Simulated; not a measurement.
Correlation energies from several functionals, in hartree. Species: C3+ [He] 2s1; Mn2+ [Ar] 3d5. Calculated with a radial shooting solver on a logarithmic mesh with Libxc functionals: non-relativistic Kohn-Sham, exchange-only B88, spin-polarised, spherical densities, point nucleus. Every spin shell is full or empty, so the densities are truly spherical. Functionals are evaluated on that one density, not self-consistently.

| functional | C3+ | Mn2+ |
|---|---|---|
| PW92 | -0.20311 | -1.9748 |
| Wigner | -0.11265 | -1.1251 |
| Chachiyo | -0.19951 | -1.9366 |
| PBEsol | -0.072659 | -1.1559 |
| LYP | -0.071269 | -1.0326 |
| PW91 | -0.067556 | -1.0968 |
| AM05 | -0.17774 | -1.8122 |
| OP (B88) | -0.075874 | -0.99649 |
| TPSS | -0.054500 | -1.0070 |
| revTPSS | -0.057134 | -1.0243 |
| r2SCAN | -0.054750 | -1.0079 |
| Tao-Mo | -0.039186 | -0.94627 |

Run times: of two timed runs behind this, the shorter took 0.06 s of wall time and the longer 0.14 s, on one thread (processor not recorded).
